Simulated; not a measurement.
Reactions of C2H5AlO, SMILES `[CH3][AlH][CH]=O`.

Calculated with an electronic-structure code (gas phase, PBE0-D4/def2-TZVP geometries, no zero-point term in ΔE). CCSD(T)/CBS is the MP2 limit (def2-TZVPP, def2-QZVPP) plus CCSD(T) − MP2 in def2-TZVPP, frozen cores. This one scheme is used for every species, atoms too. DFT in def2-TZVPP. No spin–orbit coupling; open shells (•) take unrestricted orbitals. Spin–orbit coupling would lower the free atoms: a little for Al, C, O. One conformer a species, not always the lowest.

| reaction | ωB97M-V (kcal/mol) | PBE-D4 (kcal/mol) | ωB97X-V (kcal/mol) | CCSD(T)/CBS(def2) (kcal/mol) |
| --- | --- | --- | --- | --- |
| `[CH3][AlH][CH]=O` → `O/C=[CH]\[AlH2]` | 0.5 | -0.7 | 1.1 | 0.6 |
| `[CH3][AlH][CH]=O` → `C=C[O][AlH2]` | -25.2 | -23.4 | -24.8 | -26.0 |
| `[CH3][AlH][CH]=O` + NH₃ → `[NH2][AlH][CH]=O` + CH₄ | -25.3 | -24.7 | -25.4 | -25.4 |
| `[CH3][AlH][CH]=O` + H₂O → `O=[CH][AlH][OH]` + CH₄ | -35.4 | -34.1 | -35.7 | -35.0 |
| `[CH3][AlH][CH]=O` + silanol → `[CH3][AlH][O][SiH3]` + `C=O` | -44.0 | -41.0 | -44.1 | -44.6 |
| `[CH3][AlH][CH]=O` → Al• + 2 C• + 5 H• + O• | 777.5 | 790.3 | 776.7 | 775.2 |
| `[CH3][AlH][CH]=O` + `B[SiH2]C` → `B[SiH2][CH2][AlH][CH3]` + `C=O` | -7.4 | -7.4 | -6.7 | -7.5 |
| `[CH3][AlH][CH]=O` + H–F → `O=[CH][AlH][F]` + CH₄ | -46.6 | -44.9 | -47.0 | -46.2 |
| `[CH3][AlH][CH]=O` → `C=[C](O)[AlH2]` | 7.1 | 6.4 | 7.6 | 6.5 |
| `[CH3][AlH][CH]=O` + `CNC=N` → `CN(C=N)C=O` + `[CH3][AlH2]` | -16.0 | -17.5 | -17.1 | -15.5 |

Largest T1 diagnostic: 0.018, for Al•.

Wall-clock times of runs on species here (2 to 15 atoms): PBE-D4/def2-TZVPP single point (19 runs), 0.2 to 4.4 s each on 2 to 4 threads; PBE0-D4/def2-TZVP vibrational analysis (17 runs), 0.8 s to 3.6 min each on 2 threads. They ran on various AMD EPYC and Arm Neoverse processors (where recorded). Some hosts were shared with other jobs. The program was a development build.
